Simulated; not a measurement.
Species: C$_{3}$H$_{8}$S, charge 0, singlet. C3H8S (SMILES CCCS).
B3LYP-D3(BJ)/def2-TZVP minimum from the program:
```
C
H 1 1.0922
H 1 1.0938 2 106.37
C 1 1.5232 2 109.02 3 117.51
H 4 1.0908 1 111.06 2 -179.23
H 4 1.0920 5 107.05 1 120.69
C 1 1.5275 2 110.32 3 -118.99
H 7 1.0912 1 111.08 2 58.58
H 7 1.0925 8 107.75 1 -122.13
H 7 1.0925 8 107.75 9 -115.92
S 4 1.8277 5 109.07 6 112.19
H 11 1.3437 4 96.79 5 62.42
```

Quantity: atomisation energy (electronic, to ground-state atoms), in kJ/mol. Open shells are spin-unrestricted; no spin-orbit coupling. CBS(X,Y): correlation extrapolated as X^-3, Hartree-Fock from the larger set. A bracket is a step between two methods taken in the basis named. The functionals are non-relativistic, so their misses hold any scalar relativity. '+ core + X2C': CCSD(T) terms for core correlation (cc-pwCVTZ, 1s frozen past Ne) and scalar relativity (cc-pVTZ-DK). For partners of very few electrons the exact lower level stands in for a higher one.

CCSD(T)/CBS(cc-pV(T+d)Z,cc-pV(Q+d)Z) + [CCSDT(Q) - CCSD(T)]/cc-pV(D+d)Z + core + X2C gives 4464.4 kJ/mol.

Task: What does PBE/def2-TZVPD give here, and how do the other levels compare?

Result: PBE gives 4498.4 kJ/mol, 34.0 kJ/mol above it. Differences of the others: PBE0/def2-TZVPD -10.0; wB97M-V/def2-TZVPD -3.1; CCSD(T)/CBS(cc-pV(T+d)Z,cc-pV(Q+d)Z) + core + X2C -2.0 kJ/mol. Nearer than PBE: PBE0/def2-TZVPD, wB97M-V/def2-TZVPD, CCSD(T)/CBS(cc-pV(T+d)Z,cc-pV(Q+d)Z) + core + X2C.
